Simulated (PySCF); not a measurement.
C4H9ClSi, SMILES C([C@H]1[C@@H](Cl)C1)[SiH3]. Atoms are numbered in the order given.

```xyz
15

Si     1.6545     1.3401    -1.6212
C      0.9351    -0.0920    -0.6133
C     -0.5784    -0.1477    -0.6538
C     -1.4149     0.7654     0.2190
C     -1.3947    -0.7112     0.4815
Cl    -0.5974    -1.3376     1.9413
H      1.2041     1.2521    -3.0429
H      1.1978     2.6472    -1.0637
H      3.1464     1.2985    -1.5896
H      1.3568    -1.0414    -0.9877
H      1.2824     0.0037     0.4281
H     -0.9930    -0.3690    -1.6446
H     -0.8740     1.3964     0.9301
H     -2.3320     1.2096    -0.1782
H     -2.2792    -1.3061     0.2440
```

Geometry: B3LYP-D3(BJ)/def2-SVP. The structure was generated by enumeration; whether it is a known compound was not checked. The values are those of a single conformer.

Two levels are set side by side: PBE/pcSseg-1 (PySCF) and B3LYP/pcSseg-1 (PySCF). GIAO shifts against HCl (³⁵Cl), TMS (²⁹Si), TMS (¹H), TMS (¹³C) at the same level; non-relativistic, no solvent, atoms listed together averaged. Without spin–orbit terms, shifts of atoms bonded to Cl or Br come out too high at both levels. Differences are taken from unrounded values.

```csv
quantity,B3LYP
δ(²⁹Si) of Si1 (ppm),-67.2
δ(¹³C) of C2 (ppm),11.9
δ(¹³C) of C3 (ppm),20.8
δ(¹³C) of C4 (ppm),19.8
δ(¹³C) of C5 (ppm),48.4
δ(³⁵Cl) of Cl6 (ppm),92.6
δ(¹H) of H12 (ppm),1.09
δ(¹H) of H15 (ppm),3.35
```

Problem. What does PBE give, and how far is it from B3LYP? (Estimate from the structure and the level; the computed values follow.)

Solution. 
| quantity | PBE | PBE minus B3LYP |
|---|---|---|
| δ(²⁹Si) of Si1 (ppm) | -69.7 | -2.5 |
| δ(¹³C) of C2 (ppm) | 12.3 | 0.4 |
| δ(¹³C) of C3 (ppm) | 22.1 | 1.2 |
| δ(¹³C) of C4 (ppm) | 20.5 | 0.7 |
| δ(¹³C) of C5 (ppm) | 50.4 | 2.0 |
| δ(³⁵Cl) of Cl6 (ppm) | 106.2 | 13.6 |
| δ(¹H) of H12 (ppm) | 1.16 | 0.07 |
| δ(¹H) of H15 (ppm) | 3.46 | 0.12 |

Rough cost on one machine, each run with all the roots and properties that it gave: B3LYP against PBE within a factor of 2.
